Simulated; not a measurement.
Cf80+, configuration [Ar].

Calculated with a radial shooting solver on a logarithmic mesh with Libxc functionals: Dirac Kohn-Sham, exchange-only PBE, spin-unpolarised, spherical densities, finite nucleus; Fermi nuclear charge, rms radius 5.84 fm (estimated from 0.836 A^(1/3) + 0.57 fm).

Energy parts (hartree):
| part | energy |
|---|---|
| total | -24860.6212 |
| kinetic | 33385.6032 |
| electron-nucleus | -60166.6280 |
| Hartree | 2187.1906 |
| exchange | -266.7870 |

Orbitals (lengths in bohr, moments of r in powers of bohr; r(max) is where P^2 peaks):
| orbital | occ. | eigenvalue (hartree) | <r^4> | <1/r> | <r^2> | r(max) | small-component weight |
|---|---|---|---|---|---|---|---|
| 1s1/2 | 2 | -5235.003 | 1.390e-07 | 137.8 | 0.0002181 | 0.007213 | 1.48e-01 |
| 2s1/2 | 2 | -1212.794 | 0.00001757 | 35.65 | 0.003128 | 0.04383 | 3.58e-02 |
| 2p1/2 | 2 | -1184.771 | 9.771e-06 | 35.61 | 0.002116 | 0.03064 | 3.59e-02 |
| 2p3/2 | 4 | -988.3816 | 0.00002030 | 24.74 | 0.003228 | 0.04027 | 2.97e-02 |
| 3s1/2 | 2 | -475.9901 | 0.0005098 | 13.70 | 0.01847 | 0.1205 | 1.38e-02 |
| 3p1/2 | 2 | -465.2548 | 0.0004131 | 13.62 | 0.01623 | 0.1105 | 1.37e-02 |
| 3p3/2 | 4 | -412.6675 | 0.0006679 | 10.63 | 0.02092 | 0.1276 | 1.21e-02 |
| 3d3/2 | 0 | -399.0237 | 0.0003797 | 10.48 | 0.01504 | 0.09621 | 1.18e-02 |
| 3d5/2 | 0 | -388.0507 | 0.0004342 | 9.921 | 0.01623 | 0.1006 | 1.14e-02 |
| 4s1/2 | 0 | -249.0137 | 0.005990 | 6.954 | 0.06576 | 0.2436 | 7.03e-03 |

The highest occupied level is 3p3/2 at -11229.3 eV. For comparison, the ionisation energy in NIST's Atomic Spectra Database is 11300 eV (theoretical). In exact Kohn-Sham theory the highest level is minus the ionisation energy, but local and semilocal functionals leave it too shallow, through self-interaction and a potential that decays too fast; potentials with the right tail come closer. Summed over all electrons, <r^2> = 0.1769 bohr^2, which gives a Langevin (diamagnetic) susceptibility term of -0.14 x 10^-6 cm^3/mol. The electron density at the nucleus is 1.02e+07 e/bohr^3. The density falls to 0.001 e/bohr^3 at r = 0.43 bohr.

The run behind this took 0.06 s of wall time on one thread (processor not recorded).
